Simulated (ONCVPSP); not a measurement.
# Scattering properties, ONCV potential for protactinium (Pa)

```json
{
 "Element": "protactinium",
 "Generator": "ONCVPSP 4.0.1",
 "Type": "optimised norm-conserving Vanderbilt (ONCV)",
 "Functional": "PBE",
 "Relativity": "scalar-relativistic",
 "Frozen core": "[Xe] 4f14 5d10",
 "Valence charge": "13",
 "Reference configuration": "5f2 6s2 6p6 6d1 7s1.75 (charge +0.25)",
 "Partial waves": "6s+7s: rc 2.45 bohr, ncon 4, nbas 7, qcut 4.9 1/bohr, 2 projectors; 6p: rc 1.90 bohr, ncon 5, nbas 8, qcut 3.8 1/bohr, 1 projector; 6d: rc 3.50 bohr, ncon 4, nbas 9, qcut 4 1/bohr, 3 projectors, debl 1.7 Ha; 5f: rc 1.65 bohr, ncon 4, nbas 8, qcut 8.6 1/bohr, 1 projector",
 "Local potential": "polynomial inside 1.20 bohr (lpopt 4, dvloc0 -1 Ha)",
 "Core correction": "none"
}
```

The phase is arctan(r·R′/R) of the radial function R(r), unwrapped; energies in Ha, scanned from -3 to 5 Ha. A pole is an energy at which the radial function vanishes at the test radius. The pseudo phase is shifted by a multiple of π to meet the all-electron one at the reference energy, and phase errors are pseudo minus all-electron; the curves can meet again beyond the range given. Levels narrower than the energy grid can be missing from the lists of poles. Where the grid stepped over a known ghost or core level, its pole and its step of π were put in at the level’s energy.

Q: For each channel, where are the poles, and over which energies does the pseudopotential scatter like the atom?

A:

```
channel  radius (bohr)  reference energy (Ha)  poles, all-electron       poles, pseudo  unbroken range about the reference energy with phases within 0.05 rad  phase error 1 Ha above the reference energy (rad)
      s           2.49                  -0.20          -1.55, 2.94  -2.86, -1.55, 2.88                                                            -2.9 to 4.3                                             -0.001
      p           1.92                  -0.87                 0.97         -1.37, 1.08                                                            -1.2 to 4.5                                             +0.008
      d           3.56                  -0.13           0.13, 2.15    0.13, 2.15, 4.88                                                              below 4.9                                             -0.001
      f           1.68                  -0.14                 0.92                0.94                                                              below 2.5                                             +0.005
```

Note: ghosts flagged at negative energy: s at -77.7 eV, p at -37.6 eV; GHOST(+) flagged for d at 133.4 eV. A true bound ghost makes a file unfit for plane-wave use.

Phases in the p channel:

```json
{"E (Ha)": "-2.98", "all-electron": "1.127", "pseudo": "4.246"}
{"E (Ha)": "-2.76", "all-electron": "1.072", "pseudo": "4.186"}
{"E (Ha)": "-2.54", "all-electron": "0.998", "pseudo": "4.102"}
{"E (Ha)": "-2.32", "all-electron": "0.893", "pseudo": "3.981"}
{"E (Ha)": "-2.10", "all-electron": "0.737", "pseudo": "3.799"}
{"E (Ha)": "-1.88", "all-electron": "0.495", "pseudo": "3.512"}
{"E (Ha)": "-1.66", "all-electron": "0.130", "pseudo": "3.082"}
{"E (Ha)": "-1.44", "all-electron": "-0.318", "pseudo": "2.461"}
{"E (Ha)": "-1.22", "all-electron": "-0.708", "pseudo": "-0.645"}
{"E (Ha)": "-1.00", "all-electron": "-0.973", "pseudo": "-0.971"}
{"E (Ha)": "-0.78", "all-electron": "-1.145", "pseudo": "-1.144"}
{"E (Ha)": "-0.56", "all-electron": "-1.259", "pseudo": "-1.256"}
{"E (Ha)": "-0.34", "all-electron": "-1.341", "pseudo": "-1.335"}
{"E (Ha)": "-0.12", "all-electron": "-1.401", "pseudo": "-1.394"}
{"E (Ha)": "0.10", "all-electron": "-1.448", "pseudo": "-1.440"}
{"E (Ha)": "0.32", "all-electron": "-1.486", "pseudo": "-1.477"}
{"E (Ha)": "0.54", "all-electron": "-1.518", "pseudo": "-1.508"}
{"E (Ha)": "0.76", "all-electron": "-1.546", "pseudo": "-1.536"}
{"E (Ha)": "0.98", "all-electron": "-1.571", "pseudo": "-1.560"}
{"E (Ha)": "1.20", "all-electron": "-1.595", "pseudo": "-1.583"}
{"E (Ha)": "1.42", "all-electron": "-1.617", "pseudo": "-1.604"}
{"E (Ha)": "1.64", "all-electron": "-1.638", "pseudo": "-1.624"}
{"E (Ha)": "1.86", "all-electron": "-1.660", "pseudo": "-1.645"}
{"E (Ha)": "2.08", "all-electron": "-1.683", "pseudo": "-1.666"}
{"E (Ha)": "2.30", "all-electron": "-1.706", "pseudo": "-1.689"}
{"E (Ha)": "2.52", "all-electron": "-1.733", "pseudo": "-1.713"}
{"E (Ha)": "2.74", "all-electron": "-1.763", "pseudo": "-1.741"}
{"E (Ha)": "2.96", "all-electron": "-1.798", "pseudo": "-1.774"}
{"E (Ha)": "3.18", "all-electron": "-1.841", "pseudo": "-1.814"}
{"E (Ha)": "3.40", "all-electron": "-1.897", "pseudo": "-1.866"}
{"E (Ha)": "3.62", "all-electron": "-1.971", "pseudo": "-1.936"}
{"E (Ha)": "3.84", "all-electron": "-2.076", "pseudo": "-2.039"}
{"E (Ha)": "4.06", "all-electron": "-2.237", "pseudo": "-2.202"}
{"E (Ha)": "4.28", "all-electron": "-2.498", "pseudo": "-2.486"}
{"E (Ha)": "4.50", "all-electron": "-2.911", "pseudo": "-2.970"}
{"E (Ha)": "4.72", "all-electron": "-3.415", "pseudo": "-3.548"}
{"E (Ha)": "4.94", "all-electron": "-3.818", "pseudo": "-3.952"}
```

Timing: the ONCVPSP run behind this took 6.2 s (wall time) on one thread (processor not recorded).
